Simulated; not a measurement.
Two isomers of CH9AlSiSn: A = `[CH3][AlH][SiH2][SnH3]`, B = `[CH3][SnH]([AlH2])[SiH3]`.

Program: an electronic-structure code. Geometries: PBE0-D4/def2-TZVP. ΔE: electronic, gas phase. CCSD(T)/CBS is the MP2 limit (def2-TZVPP, def2-QZVPP) plus CCSD(T) − MP2 in def2-TZVPP, frozen cores. DFT in def2-TZVPP. B3LYP here is the variant with VWN-RPA as its local correlation; programs differ in this. Elements past krypton have def2 core potentials. For Sn outer-core shells are correlated without core-valence functions, which leaves a few kJ/mol of doubt a bond. One conformer a species, not always the lowest.

A:

```xyz
13

C     0.6433   -0.2117    2.9812
Al    0.3228   -0.7203    1.1242
Si   -0.2503    0.9405   -0.5951
Sn   -0.5895   -0.0605   -2.9279
H     1.6438   -0.5305    3.2937
H    -0.0627   -0.7283    3.6410
H     0.5557    0.8607    3.1651
H     0.4318   -2.2530    0.7057
H     0.8140    1.9846   -0.7028
H    -1.5044    1.6687   -0.2325
H    -0.9798    1.1230   -4.0988
H    -1.8543   -1.2117   -2.9062
H     0.8296   -0.8616   -3.4476
```

B:

```xyz
13

C     1.619    1.134    0.764
Sn    0.467   -0.339   -0.312
Al   -0.354   -2.367    1.193
Si   -1.532    0.876   -1.385
H     1.891    1.949    0.093
H     1.030    1.532    1.591
H     2.526    0.679    1.161
H     1.443   -0.890   -1.616
H    -0.833   -3.729    0.530
H    -0.417   -2.225    2.776
H    -2.324   -0.050   -2.240
H    -1.081    2.020   -2.225
H    -2.436    1.410   -0.329
```

**Question.** Which isomer does CCSD(T)/CBS put lower? Give the gap. (Estimate.)

**Answer.** The program gave: B, by 4.0 kcal/mol.

**Question.** Give E(B) − E(A) in kcal/mol with PBE-D4, r2SCAN-D4, CCSD/def2-TZVPP, B2PLYP, MP2/def2-TZVPP, B3LYP, B3LYP-D4. (Best estimate.)

**Answer.** Computed: PBE-D4 -0.9, r2SCAN-D4 -0.9, CCSD/def2-TZVPP -2.7, B2PLYP -2.9, MP2/def2-TZVPP -4.8, B3LYP -2.0, B3LYP-D4 -2.5. None reverses the order clearly.

Largest T1 diagnostic: 0.013.

Wall-clock times of runs on species here (13 atoms): PBE-D4/def2-TZVPP single point (2 runs), 2.5 to 2.7 s each; PBE0-D4/def2-TZVPP single point (2 runs), 3.3 to 3.6 s each; B3LYP-D4/def2-TZVPP single point (2 runs), 5.5 to 6 s each; MP2/def2-QZVPP single point (2 runs), 24 to 25 s each; CCSD(T)/def2-TZVPP single point (2 runs), 2.8 to 4.1 min each; PBE0-D4/def2-TZVP vibrational analysis, 3.9 min. They ran on 4 threads of Arm Neoverse V2 or Intel Xeon Platinum 8488C (where recorded). Some hosts were shared with other jobs. The program was a development build.
